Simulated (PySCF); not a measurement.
Isomers of C4H8O4Si, from PBE0-D3(BJ)/def2-SVP geometry optimisation, gas phase in PySCF. One conformer each, no zero-point energy, no frequencies.

Problem. Which isomer lies lower at this level?
A. `[CH3:1][O:2][C:3](=[O:4])[SiH2:5][O:6][C:7]([CH3:8])=[O:9]` with C1–O2–C3–O4 0°, O2–C3–Si5–O6 5°, C3–Si5–O6–C7 180°, Si5–O6–C7–C8 179°: A = 3112, B = 672.6, C = 561.0 MHz, dipole 3.37 D
B. Si(OAc)2H2, `CC(=O)O[SiH2]OC(C)=O`: A = 4605, B = 607.2, C = 543.8 MHz, dipole 3.30 D

Solution. B. That is Si(OAc)2H2 (`[H][Si]([H])(OC(C)=O)OC(C)=O`), 39.6 kcal/mol below the other.

```json
{"SMILES": "[H][Si]([H])(OC(C)=O)OC(C)=O", "mapped SMILES": "–", "E (Eh)": "-746.70127", "relative (kcal/mol)": "0.0", "relative (kJ/mol)": "0.0", "dipole (D)": "3.30"}
{"SMILES": "COC(=O)[SiH2]OC(C)=O", "mapped SMILES": "[CH3:1][O:2][C:3](=[O:4])[SiH2:5][O:6][C:7]([CH3:8])=[O:9]", "E (Eh)": "-746.63824", "relative (kcal/mol)": "39.6", "relative (kJ/mol)": "165.5", "dipole (D)": "3.37"}
```

Run times: of two timed runs behind this (PBE0-D3(BJ)/def2-SVP geometry optimisation; inputs of 17 atoms), the shorter took 2.3 min of wall time and the longer 2.6 min, on one thread of Arm Neoverse V2. The hosts were shared with other jobs.
